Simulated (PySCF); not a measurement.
A PySCF script (with the pyscf-properties extension) for the NMR shieldings of SMILES S1(=O)(=O)[C@H](CC)[C@@H](F)C1, C₅H₉FO₂S, on a GFN2-xTB geometry:

```python
import basis_set_exchange as bse
import numpy as np
from pyscf import gto, dft
from pyscf.prop import nmr

atoms = """
C     2.334360   -0.496034   -0.007615
C     1.283283    0.462215    0.540302
C     0.026497    0.377383   -0.292360
C    -1.225368    1.117212    0.200456
F    -1.571152    2.149777   -0.636714
C    -2.255494   -0.014337    0.171417
S    -0.889767   -1.205593   -0.114943
O    -1.026134   -1.969181   -1.319176
O    -0.546409   -1.902498    1.090017
H     2.624125   -0.216841   -1.018072
H     1.929315   -1.505070   -0.027187
H     3.219932   -0.488483    0.622042
H     1.664859    1.486604    0.542946
H     1.038929    0.178136    1.566063
H     0.208313    0.578627   -1.346819
H    -1.093018    1.561484    1.192425
H    -2.816068   -0.163214    1.086420
H    -2.914964    0.056129   -0.687518
"""
names = dict.fromkeys(["C", "F", "S", "O", "H"], "pcSseg-1")
basis = {el: gto.basis.parse(bse.get_basis(n, elements=[el], fmt="nwchem")) for el, n in names.items()}
mol = gto.M(atom=atoms, basis=basis, charge=0, verbose=0)
mf = dft.RKS(mol, xc="PBE0")
mf.grids.level = 2
mf.grids.alignment = dft.numint.BLKSIZE   # the property module wants whole blocks of grid points
mf.conv_tol = 1e-9
mf.kernel()

calc = nmr.RKS(mf)   # GIAO
C = mf.mo_coeff
Co = C[:, mf.mo_occ > 0]
resp = mf.gen_response(singlet=True, hermi=2)
def vind(x):   # induced exchange potential for any number of trial vectors
    d = np.einsum("pi,xij,qj->xpq", C, 2 * x.reshape(-1, C.shape[1], Co.shape[1]), Co, optimize=True)
    return np.einsum("xpq,pi,qj->xij", resp(d - d.transpose(0, 2, 1)), C, Co, optimize=True).ravel()
mo1, _ = nmr.rhf.solve_mo1(calc, with_cphf=vind)
sigma = calc.kernel(mo1)
for i, s in enumerate(sigma):   # ppm
    print("%2d %-2s %9.2f" % (i, mol.atom_pure_symbol(i), np.trace(s) / 3))
```

Question: What does it print?

Answer: 
```
 0 C     171.96
 1 C     160.70
 2 C      93.29
 3 C     102.27
 4 F     374.43
 5 C     111.33
 6 S     221.58
 7 O      72.26
 8 O     130.86
 9 H      30.69
10 H      30.35
11 H      30.42
12 H      29.75
13 H      29.69
14 H      27.40
15 H      26.78
16 H      27.53
17 H      27.51
```

These numbers come from an equivalent density-fitted implementation of the same equations, which agrees with the script to about 0.01 ppm for H and up to a few tenths of a ppm for heavy atoms, so last digits may differ.

Question: Turn these shieldings into chemical shifts. Referencing at the same level of theory: 13C (186.93 ppm), 1H (31.72 ppm) against TMS; 19F (170.95 ppm) vs CFCl3; 33S (503.73 ppm) vs CS2; H2O for 17O (336.08 ppm).

Answer: Averaging equivalent atoms: C 2: 93.6; C 3: 84.7; C 5: 75.6; C 1: 26.2; C 0: 15.0; F 4: -203.5; S 6: 282; O 7: 263.8; O 8: 205.2; H 15: 4.94; H 14: 4.32; H 17: 4.20; H 16: 4.19; H 13: 2.03; H 12: 1.97; H 9/10/11: 1.23 ppm. Unscaled 19F shifts against computed CFCl3 carry errors that often reach 10 to 50 ppm. Unscaled 17O shifts of doubly bonded oxygen tend to come out too high, by tens of ppm or more. Experimental scales use liquid or dissolved standards, which lie at an offset from isolated H2O (liquid H2O: subtract about 36 ppm).

Size and cost of the density-fitted run: 205 basis functions, 42 s wall time on 1 thread of an Arm Neoverse V2, shared host; peak memory 0.92 GiB.
